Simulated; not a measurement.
U LX, configuration [Ar] 3d10 4s2 4p3 (the NIST ground configuration). Method: non-relativistic Kohn-Sham, PBE, spin-polarised, spherical densities, point nucleus; open shells are filled with parallel spins first (spin-orbit coupling, left out, can overturn this in heavy ions); relativity is left out, which matters for an element this heavy; computed with a radial shooting solver on a logarithmic mesh with Libxc functionals.

Unscreened Slater integrals over Kohn-Sham orbitals (eV). They are taken over the spin-up orbitals.

integral,value
"F0(4p,4p)",77.237
"F2(4p,4p)",40.158
"F0(4p,4s)",76.502
"G1(4p,4s)",51.056
"F0(4p,3d)",97.922
"F2(4p,3d)",28.442
"G1(4p,3d)",9.1628
"G3(4p,3d)",9.3028
"F0(4p,3p)",95.402
"F2(4p,3p)",31.170
"G0(4p,3p)",8.3046
"G2(4p,3p)",10.078
"F0(4s,4s)",75.856
"F0(4s,3d)",95.972
"G2(4s,3d)",8.5943
"F0(4s,3p)",93.618
"G1(4s,3p)",9.7333
"F0(3d,3d)",179.50
"F2(3d,3d)",92.845
"F4(3d,3d)",60.068
"F0(3d,3p)",163.52
"F2(3d,3p)",78.036
"G1(3d,3p)",80.756
"G3(3d,3p)",54.633
"F0(3p,3p)",154.15
"F2(3p,3p)",77.757

Derived for the open shells (J is the average intra-shell exchange parameter used in DFT+U). 4p: J = F2/5 = 8.032 eV.

Run time: the calculation behind this took 0.13 s of wall time on one thread (processor not recorded).
